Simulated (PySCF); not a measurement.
Spectrum to structure. Level of theory: TDDFT CAM-B3LYP/def2-SVPD, vertical, gas phase, core orbitals frozen in the response (PySCF). Geometries: GFN2-xTB, one conformer each.

```tsv
state	E (eV)	f	main configurations (H = HOMO, L = LUMO)
S1	3.91	0.0003	H-1→L (93%)
S2	5.04	0.377	H→L (97%)
S3	6.24	0.020	H-2→L (85%), H→L+2 (11%)
S4	6.96	0.0036	H→L+1 (94%)
S5	7.20	0.119	H→L+2 (85%), H-2→L (11%)
S6	7.72	0.014	H→L+3 (60%), H-1→L+2 (12%)
S7	7.73	0.010	H-1→L+3 (52%), H-1→L+1 (36%)
S8	7.76	0.0088	H-1→L+2 (44%), H→L+3 (17%), H-3→L (12%)
```

Orbital energies (eV): HOMO-3 -12.82, HOMO-2 -10.19, HOMO-1 -9.21, HOMO -8.55, LUMO -0.87, LUMO+1 1.31, LUMO+2 1.61.

Problem. Which structure fits?
A. `O=c1cccco1`
B. `C=CC(C=C)C=C`
C. `C1=C[C@H]2CC[C@@H]1C2`
D. `O=CC1=CC=CO1`
E. `O=C1CO[C@H](CO)[SiH2]1`

Solution. D. Its S1 lies at 3.91 eV; the nearest of the others has S1 at 4.61 eV. S1 is HOMO-1→LUMO (93%). Löwdin shares by element: HOMO carbon 74% or more (atoms not listed hold the other 26%); LUMO carbon 48% or more, oxygen 21% or more (atoms not listed hold the other 31%). At the same level the other candidates give, for their lowest levels:
- `C=CC(C=C)C=C`: 6.83 eV (f 0.114); 6.84 eV (f 0.374); 7.21 eV (f 0.061); 7.35 eV (f 0.059); 7.48 eV (f 0.078); T1 4.40 eV; HOMO -8.76, LUMO 0.81 eV
- `O=c1cccco1`: 4.61 eV (f 0.137); 5.04 eV (f 0.000); 6.35 eV (f 0.136); 6.53 eV (f 0.001); 6.58 eV (f 0.003); T1 2.90 eV; HOMO -8.35, LUMO -0.83 eV
- `C1=C[C@H]2CC[C@@H]1C2`: 6.66 eV (f 0.126); 6.81 eV (f 0.039); 7.66 eV (f 0.010); 7.68 eV (f 0.001); 7.69 eV (f 0.001); T1 4.18 eV; HOMO -8.18, LUMO 1.45 eV
- `O=C1CO[C@H](CO)[SiH2]1`: 3.20 eV (f 0.001); 5.77 eV (f 0.007); 6.05 eV (f 0.056); 6.40 eV (f 0.002); 6.67 eV (f 0.014); T1 2.61 eV; HOMO -8.23, LUMO -0.53 eV

The values belong to the conformer `[O:1]=[CH:2][c:3]1[cH:4][cH:5][cH:6][o:7]1`: O1–C2–C3–C4 0°.
Triplets come from the Tamm–Dancoff approximation.

Time and hardware: 5 timed runs behind this (TDDFT CAM-B3LYP/def2-SVPD; inputs of 11 to 17 atoms) took 24 to 76 s of wall time each (median 39 s), on one thread of Arm Neoverse V2 (where recorded). Some hosts were shared with other jobs, which can slow a run.
